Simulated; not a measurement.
Program: an electronic-structure code. Geometries: PBE0-D4/def2-TZVP. ΔE: electronic, gas phase. CCSD(T)/CBS adds triple-zeta CCSD(T) − MP2 to the extrapolated MP2 energy (def2 sets, frozen cores). This one scheme is used for every species. DFT in def2-TZVPP. B3LYP here is the variant with VWN-RPA as its local correlation; programs differ in this. Elements past krypton have def2 core potentials. For As, Te outer-core shells are correlated without core-valence functions, which leaves a few kJ/mol of doubt a bond. Scalar relativity is left out up to krypton. One conformer a species, not always the lowest.

Reaction (ligand exchange at a Te–B bond): `CB[Te]C` + `O[AsH2]` → `C[Te][AsH]O` + `BC`

`CB[Te]C`:

Cartesian coordinates in Å:
```
C 1.049 1.129 -0.341
B 0.124 1.136 0.912
Te -1.292 -0.347 1.410
C -1.017 -1.692 -0.237
H 2.095 1.185 -0.016
H 0.943 0.274 -1.009
H 0.880 2.044 -0.921
H 0.160 2.029 1.709
H 0.006 -2.061 -0.239
H -1.708 -2.521 -0.099
H -1.241 -1.177 -1.169
```

`O[AsH2]`:

Cartesian coordinates in Å:
```
O -1.073 0.067 -0.282
As 0.656 -0.374 -0.030
H -1.475 -0.621 -0.817
H 1.217 1.013 -0.340
H 0.675 -0.085 1.469
```

`C[Te][AsH]O`:

Cartesian coordinates in Å:
```
C -0.125 -0.745 -1.374
Te -0.695 1.296 -1.043
As 0.480 1.514 1.234
O -0.200 0.096 2.121
H 0.932 -0.791 -1.626
H -0.335 -1.304 -0.466
H -0.728 -1.125 -2.197
H 1.684 0.691 0.790
H -1.012 0.367 2.560
```

`BC`:

Cartesian coordinates in Å:
```
B 0.452 -0.746 0.109
C -0.395 0.528 -0.129
H 0.242 -1.459 1.050
H 1.380 -1.010 -0.603
H -1.406 0.497 0.283
H 0.141 1.302 0.449
H -0.414 0.887 -1.159
```

Problem. Is it downhill or uphill in electronic energy at CCSD(T)/CBS, and by how much? (An estimate is asked.)

Solution. Computed: Uphill: ΔE = +3.4 kcal/mol.

Problem. What do these levels give: PBE-D4, r2SCAN-D4, B3LYP-D4, ωB97M-V, PBE, MP2/def2-TZVPP, SCS-MP2/def2-TZVPP, CCSD(T)/def2-TZVPP, HF/def2-QZVPP, SCS-MP2/def2-QZVPP, HF/CBS(def2), CCSD/CBS(def2)? (Estimate.)

Solution. The calculation gave: PBE-D4 2.4, r2SCAN-D4 2.7, B3LYP-D4 0.7, ωB97M-V 2.4, PBE 2.7, MP2/def2-TZVPP 4.4, SCS-MP2/def2-TZVPP 3.8, CCSD(T)/def2-TZVPP 5.2, HF/def2-QZVPP 0.9, SCS-MP2/def2-QZVPP 2.9, HF/CBS(def2) 0.8, CCSD/CBS(def2) 3.1 kcal/mol.

Largest T1 diagnostic among the species: 0.013.

In def2-TZVPP, CCSD(T) changes the Hartree–Fock value by +4.3 kcal/mol (the triples alone add +0.3 kcal/mol) and MP2 changes it by +3.5 kcal/mol.

Wall times of runs on species here (5 to 11 atoms): PBE-D4/def2-TZVPP single point (4 runs), 1.1 to 2.7 s each; r2SCAN-D4/def2-TZVPP single point (4 runs), 1.9 to 5.5 s each; B97M-V/def2-TZVPP single point (3 runs), 3.1 to 11 s each; wB97M-V/def2-TZVPP single point (4 runs), 3.8 to 14 s each; PBE0-D4/def2-TZVP relaxation (4 runs), 8 to 52 s each; CCSD(T)/def2-TZVPP single point (4 runs), 7 s to 4.6 min each. They ran on 2 to 4 threads of Arm Neoverse V1 (where recorded). Some hosts were shared, and the program was a development build.
